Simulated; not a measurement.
Results of a calculation; reference values are marked as such.
Mean orbital radii <r> (bohr) of the nobelium ion No+, [Rn] 5f14 7s1, at several levels of relativity; Dirac values are averaged over j with weights 2j + 1. Spin-unpolarised spherical Kohn-Sham, PBE, point nucleus unless stated (finite: rms radius 5.8989 fm), a radial shooting solver on a logarithmic mesh with Libxc functionals. A level marked "c x" has the speed of light scaled by that factor.

| shell | non-rel. | scalar-rel., finite nucleus | Dirac, c x 1.25 | Dirac, c x 5 | change of magnitude, last against first (%) |
|---|---|---|---|---|---|
| 3d | 0.1245 | 0.1216 | 0.1225 | 0.1243 | -0.10 |
| 4s | 0.3196 | 0.2703 | 0.2896 | 0.3178 | -0.54 |
| 4p | 0.3173 | 0.2959 | 0.3022 | 0.3164 | -0.28 |
| 4d | 0.3100 | 0.3056 | 0.3071 | 0.3098 | -0.07 |
| 4f | 0.2905 | 0.2945 | 0.2931 | 0.2906 | +0.05 |
| 5s | 0.6426 | 0.5456 | 0.5840 | 0.6392 | -0.53 |
| 5p | 0.6641 | 0.6212 | 0.6344 | 0.6623 | -0.27 |
| 5d | 0.7213 | 0.7160 | 0.7182 | 0.7210 | -0.03 |
| 6s | 1.485 | 1.206 | 1.318 | 1.475 | -0.65 |
| 6p | 1.686 | 1.560 | 1.602 | 1.681 | -0.29 |
| 5f | 0.9705 | 1.054 | 1.021 | 0.9731 | +0.27 |
| 7s | 4.118 | 3.417 | 3.718 | 4.097 | -0.51 |

Cost: 4 timed runs behind this took 0.12 to 0.21 s of wall time each, on one thread (processor not recorded).
